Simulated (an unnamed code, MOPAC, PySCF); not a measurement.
Dimer: SiH4 (SMILES [SiH4]) (first 5 atoms) with C2H6 (SMILES CC); geometry from B3LYP-D3(BJ)/def2-TZVP.
(charge 0, multiplicity 1):
```
atom    x (Å)    y (Å)    z (Å)
----  -------  -------  -------
Si    -0.2623  -0.0583   0.2181
H     -0.0498   1.2741   0.8257
H     -1.6462  -0.5091   0.4846
H      0.6944  -1.0238   0.8031
H     -0.0438   0.0266  -1.2440
C      0.8882   0.2564   4.1617
C     -0.5595  -0.1834   3.9661
H      1.3844   0.4260   3.2044
H      1.4626  -0.4992   4.7011
H      0.9465   1.1855   4.7322
H     -1.1352   0.5719   3.4273
H     -1.0564  -0.3527   4.9235
H     -0.6190  -1.1134   3.3973
```

Counterpoise-corrected where a basis set is named; no monomer relaxation. Rows marked so take none.

Cores are frozen in the correlated methods. CBS: X⁻³ extrapolation of the correlation energy, Hartree–Fock from the larger set. Rows in 6-311+G**, 6-31G*, STO-3G carry no dispersion term and start afresh at each structure (6-31G* with six Cartesian d functions). MP2/6-31G* freezes PySCF's default core. The state reached by AM1, PM6 isn't checked.

Codes used: unnamed code (Gaussian basis) for Hartree–Fock, density functionals and correlated methods; MOPAC for AM1, PM6 (differences of heats of formation); PySCF for 6-311+G** rows, 6-31G* rows, STO-3G rows, the dispersion terms.

Other levels give for the interaction energy: PBE/def2-TZVPPD -0.13; B3LYP/def2-TZVPPD 0.73; B3LYP-D3(BJ)/def2-TZVPPD -1.33; wB97M-V/def2-TZVPPD -1.12; MP2/CBS(aug-cc-pV(D+d)Z, aug-cc-pV(T+d)Z) + ΔCCSD(T)/aug-cc-pV(D+d)Z -1.18 kcal/mol.

Common cheap choices:

| level | interaction energy (kcal/mol) | less -1.18 (MP2/CBS(aug-cc-pV(D+d)Z, aug-cc-pV(T+d)Z) + ΔCCSD(T)/aug-cc-pV(D+d)Z) |
|---|---|---|
| AM1 | 0.93 | 2.11 |
| PM6 | -0.14 | 1.05 |
| HF/STO-3G (no counterpoise) | 0.66 | 1.84 |
| B3LYP/6-31G* | 0.86 | 2.04 |
| B3LYP/6-31G* (no counterpoise) | 0.47 | 1.65 |
| B3LYP/6-311+G** (no counterpoise) | 0.78 | 1.96 |
| M06-2X/6-31G* (no counterpoise) | -1.45 | -0.27 |
| MP2/6-31G* (no counterpoise) | -0.42 | 0.76 |

The unnamed code is a program for electronic structure.
